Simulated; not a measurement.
`CC(C)=CCl` and `CC(=O)C=C(C)C` differ in one atom or group.

PBE0-D4/def2-TZVP geometries, multiplicity 1. Each molecule was computed in one conformer, which needn't be the lowest.

```
                                          property  `CC(C)=CCl`
size of the dipole moment (ωB97M-V/def2-TZVPP) / D         1.91
               HOMO–LUMO gap (PBE/def2-TZVPP) / eV         4.96
                 HOMO energy (PBE/def2-TZVPP) / eV        -5.71
    size of the dipole moment (PBE/def2-TZVPP) / D         1.82
                HOMO energy (PBE0/def2-TZVPP) / eV        -6.85
             HOMO energy (ωB97M-V/def2-TZVPP) / eV        -9.01
```

Task: What does the change do to each property? (Estimate.)

Result: The calculation gave: 
```json
{"property": "size of the dipole moment (ωB97M-V/def2-TZVPP) / D", "`CC(=O)C=C(C)C`": "2.90", "shift": "0.99"}
{"property": "HOMO–LUMO gap (PBE/def2-TZVPP) / eV", "`CC(=O)C=C(C)C`": "3.05", "shift": "-1.91"}
{"property": "HOMO energy (PBE/def2-TZVPP) / eV", "`CC(=O)C=C(C)C`": "-5.33", "shift": "0.38"}
{"property": "size of the dipole moment (PBE/def2-TZVPP) / D", "`CC(=O)C=C(C)C`": "2.86", "shift": "1.04"}
{"property": "HOMO energy (PBE0/def2-TZVPP) / eV", "`CC(=O)C=C(C)C`": "-6.94", "shift": "-0.09"}
{"property": "HOMO energy (ωB97M-V/def2-TZVPP) / eV", "`CC(=O)C=C(C)C`": "-9.36", "shift": "-0.35"}
```

With PBE0 the HOMO falls by 0.09 eV and the LUMO falls by 1.55 eV, so the gap narrows by about 1.46 eV. PBE moves the HOMO by 0.38 eV and ωB97M-V by -0.35 eV. Dipoles are sizes alone; their direction can turn.

Positive LUMOs are unbound, so they and the gaps depend on the basis.

Wall times of runs on species here (12 to 17 atoms): PBE0-D4/def2-TZVPP single point (2 runs), 2.3 to 3.1 s each on 2 to 4 threads, plus one NVIDIA H100 GPU for one of the runs; PBE0-D4/def2-TZVP relaxation (2 runs), 23 to 79 s each on 2 to 4 threads, plus one NVIDIA H100 GPU for one of the runs. They ran on AMD EPYC 7R13 or Arm Neoverse V2. The hosts and some GPUs were shared, so the times are rough. The program was a development build.
